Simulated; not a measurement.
Reaction (cleavage of the Al–B bond): `C[BH][AlH2]` + `CC(O)O` → `CC(O)[O][AlH2]` + `BC`

Isolated molecules relaxed with PBE0-D4/def2-TZVP; ΔE leaves out vibrations. CCSD(T)/CBS is the MP2 limit (def2-TZVPP, def2-QZVPP) plus CCSD(T) − MP2 in def2-TZVPP, frozen cores. This one scheme is used for every species. Functionals use def2-TZVPP. Each species was taken in one conformer, which may not be the lowest.

`C[BH][AlH2]`:

Z-matrix (Å, degrees):
```
C
B 1 1.558
H 1 1.094 2 114.3
H 1 1.091 2 117.4 3 130.8
H 1 1.106 2 102.6 3 -113.0
Al 2 2.128 1 127.0 3 -149.9
H 2 1.207 1 115.2 3 34.1
H 6 1.597 2 121.8 1 -85.9
H 6 1.596 2 121.4 1 95.4
```

`CC(O)O`:

Z-matrix (Å, degrees):
```
C
C 1 1.508
H 1 1.090 2 110.0
H 1 1.091 2 110.6 3 120.7
H 1 1.094 2 109.8 3 -120.1
O 2 1.403 1 107.2 3 179.3
O 2 1.402 1 112.8 3 56.4
H 2 1.097 1 110.8 3 -59.9
H 6 0.962 2 107.5 1 179.9
H 7 0.964 2 107.6 1 55.6
```

`CC(O)[O][AlH2]`:

Cartesian coordinates in Å:
```
C 1.465 -0.329 0.914
C 0.196 0.378 0.514
O -0.879 -0.329 1.091
O 0.088 0.424 -0.872
Al -1.205 0.002 -1.886
H 1.426 -1.366 0.574
H 1.582 -0.317 1.999
H 2.322 0.161 0.452
H 0.198 1.411 0.892
H -1.669 0.219 1.056
H -2.695 0.056 -1.349
H -0.828 -0.309 -3.385
```

`BC`:

Z-matrix (Å, degrees):
```
C
B 1 1.548
H 1 1.091 2 115.2
H 1 1.105 2 103.3 3 -114.8
H 1 1.091 2 115.2 3 130.4
H 2 1.199 1 120.9 3 -157.0
H 2 1.199 1 120.9 3 26.7
```

```tsv
species	PBE energy (Eh)
`C[BH][AlH2]`	-308.71724
`CC(O)O`	-230.10331
`CC(O)[O][AlH2]`	-473.03003
`BC`	-65.84762
```

**Question.** Work out ΔE.

**Answer.** ΔE = (-473.03003) + (-65.84762) − (-308.71724) − (-230.10331) = -0.05710 Eh = -35.8 kcal/mol. CCSD(T)/CBS gives -40.6 kcal/mol.

**Question.** What do rigid-rotor, harmonic-oscillator terms from PBE0-D4/def2-TZVP frequencies (298.15 K, 1 bar) make of the CCSD(T)/CBS value? (An estimate is asked.)

**Answer.** The program gave: ΔZPE = -1.0 kcal/mol, ΔH = -41.5 kcal/mol, ΔS = -2 J/(mol·K), ΔG = -41.4 kcal/mol.

Largest T1 diagnostic among the species: 0.012.

The D4 term adds −0.8 kcal/mol with B3LYP and −0.5 kcal/mol with PBE0; it sums over pairs of atoms, weighted by their polarisabilities, and B3LYP, whose exchange is more repulsive, gets the larger term. From PBE to PBE0 (25 % exact exchange), in def2-TZVPP and without D4, ΔE moves by −1.0 kcal/mol.

B3LYP here is the variant with VWN-RPA as its local correlation; programs differ in this.

Wall-clock times of runs on species here (7 to 12 atoms): PBE0-D4/def2-TZVPP single point (4 runs), 1 to 3.9 s each on 2 to 4 threads; CCSD(T)/def2-QZVPP single point, 6.5 s on one NVIDIA H100 GPU, with 2 threads; PBE0-D4/def2-TZVP relaxation (4 runs), 6 to 56 s each on 2 to 4 threads; MP2/def2-QZVPP single point (3 runs), 6 to 31 s each on 2 to 4 threads; CCSD(T)/def2-TZVPP single point (4 runs), 7 s to 2.8 min each on 2 to 4 threads; PBE0-D4/def2-TZVP vibrational analysis (4 runs), 33 s to 3.6 min each on 2 to 4 threads. They ran on various AMD EPYC and Arm Neoverse processors (where recorded). Some hosts and some GPUs were shared, and the program was a development build.
